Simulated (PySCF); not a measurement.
Isomers of C2H4Si. Gas-phase values, no solvent. Strings in code marks are SMILES.

Method: ωB97X-D3(BJ)/def2-TZVP in PySCF 2.14.0. 

| species | HOMO–LUMO gap (eV) | S1 oscillator strength |
|---|---|---|
| `C#C[SiH3]` | … | 0.000 |
| `C1=C[SiH2]1` | 11.91 | 0.011 |
| `C1=[SiH]C1` | 9.07 | 0.088 |
| `C(=[SiH2])=C` | 9.39 | … |

### Question
Some entries are withheld; supply them.

### Answer

- `C#C[SiH3]`, HOMO–LUMO gap (eV): 12.85
- `C(=[SiH2])=C`, S1 oscillator strength: 0.000
